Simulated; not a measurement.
Values are calculated unless marked as measured or tabulated.
Rn I, configuration [Xe] 4f14 5d9 6s2 6p6 6d1 (not the ground configuration).

Code: a radial shooting solver on a logarithmic mesh with Libxc functionals. Model: scalar-relativistic Kohn-Sham, revPBE, spin-polarised, spherical densities, finite nucleus; open shells are filled with parallel spins first (spin-orbit coupling, left out, can overturn this in heavy ions); Fermi nuclear charge, rms radius 5.6915 fm.

Energy parts (eV):
part                       energy
total                  -640718.31
kinetic                 734191.53
electron-nucleus      -1606143.23
Hartree                 242643.46
exchange-correlation    -11410.08

Orbitals (lengths in bohr, moments of r in powers of bohr):
orbital  occ.  eigenvalue (eV)   <1/r>
1s up       1        -98565.98   109.2
1s down     1        -98565.98   109.2
2s up       1        -17960.78   25.70
2s down     1        -17960.63   25.70
2p up       3        -15237.88   22.18
2p down     3        -15237.76   22.18
3s up       1        -4414.172   9.516
3s down     1        -4414.109   9.516
3p up       3        -3643.803   8.506
3p down     3        -3643.734   8.506
3d up       5        -2904.225   7.949
3d down     5        -2904.111   7.949
4s up       1        -1061.343   4.123
4s down     1        -1061.203   4.123
4p up       3        -808.9662   3.680
4p down     3        -808.8378   3.680
4d up       5        -531.2276   3.318
4d down     5        -531.0772   3.318
4f up       7        -228.5113   2.952
4f down     7        -228.3330   2.953
5s up       1        -212.7748   1.794
5s down     1        -212.0131   1.796
5p up       3        -138.7565   1.551
5p down     3        -137.8790   1.552
5d up       5         -56.2554   1.241
5d down     4         -55.3731   1.240
6s up       1         -28.2766  0.7236
6s down     1         -27.9413  0.7207
6p up       3         -12.6585  0.5590
6p down     3         -12.4121  0.5587
6d up       1          -0.6630  0.1969

The highest occupied level is 6d up at -0.663 eV. The electron density at the nucleus is 4.097e+06 e/bohr^3 (large components only). The density falls to 0.001 e/bohr^3 at r = 4.57 bohr. Spin moment in Bohr magnetons: 2. Summed over all electrons, <r^2> = 129.7 bohr^2, which gives a Langevin (diamagnetic) susceptibility term of -103 x 10^-6 cm^3/mol.

The calculation behind this took 0.49 s of wall time on one thread (processor not recorded).
